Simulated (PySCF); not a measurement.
Compound: [RuCp(CO)2(H2S)]+, C₇H₇O₂RuS (charge +1 and singlet state).
Bonds: Ru1–C2, Ru1–C3, Ru1–C4, Ru1–C5, Ru1–C6, Ru1–C12, Ru1–C14, Ru1–S16, C2–C3, C2–C6, C3–C4, C4–C5, C5–C6, C12–O13, C14–O15. Hydrogens: H7 on C2; H8 on C3; H9 on C4; H10 on C5; H11 on C6; H17, H18 on S16.

NICS = −σ at a ghost point: NICS(0) at the centroid of the ring atoms, NICS(1) 1 Å to either side along the normal of their mean plane, zz for the tensor component along that normal. Level: GIAO PBE0/pcSseg-1 (def2-TZVP on Ru) (PySCF, non-relativistic apart from core potentials, gas phase) on the PBE0-D3(BJ)/def2-SVP geometry, one conformer. Atoms past krypton carry core potentials. Spin–orbit coupling is left out although an atom past zinc is present.

Ring bond lengths (Å), with Mayer bond orders in brackets: C2–C3 1.442 (1.09), C3–C4 1.416 (1.18), C4–C5 1.434 (1.10), C5–C6 1.435 (1.10), C6–C2 1.415 (1.18).

Q: What do the NICS probes read (ppm)?

A: 
```csv
ring,type,NICS(0),"NICS(1), two faces","NICS(1)zz, two faces",rms pucker (Å),"centre to ring atoms, mean (Å)"
C2–C3–C4–C5–C6,5-membered carbocycle,-25.8,-62.1 / -11.9,-22.7 / -28.2,0.01,1.21
```

Q: What do they say, and how far can they be read as aromaticity?

A: 
- C2–C3–C4–C5–C6: mean NICS(1)zz -25.4 ppm, shielded. C2, C3, C4, C5, C6 have four or more neighbours, and the NICS criterion for π rings isn't applied. The two faces differ by 5.5 ppm, so no symmetry operation interchanges them. NICS(0) lies 11 ppm above the mean NICS(1).

Q: At the first NICS(1) probe listed for ring C2–C3–C4–C5–C6, 1 Å off the ring, how large is the induced field along the normal in 7.05 T applied along it?

A: NICSzz × B0 = -22.7 ppm × 7.05 T = -160 μT, against the applied field.

Q: How do the values depend on the level or the medium?

A: 
| level | NICS(0), C2–C3–C4–C5–C6 | mean NICS(1)zz, C2–C3–C4–C5–C6 |
| --- | --- | --- |
| PBE0/pcSseg-1 (def2-TZVP on Ru), gas | -25.8 | -25.4 |
| wB97X-D/pcSseg-1 (def2-TZVP on Ru), gas | -25.9 | -23.5 |

The geometry is the same throughout.

Time: 3.3 min wall (grids of density and orbitals included); peak memory 1.5 GiB. Hardware: one thread of an AMD EPYC, shared host. This is the whole shielding run at PBE0/pcSseg-1 (def2-TZVP on Ru), SCF included.
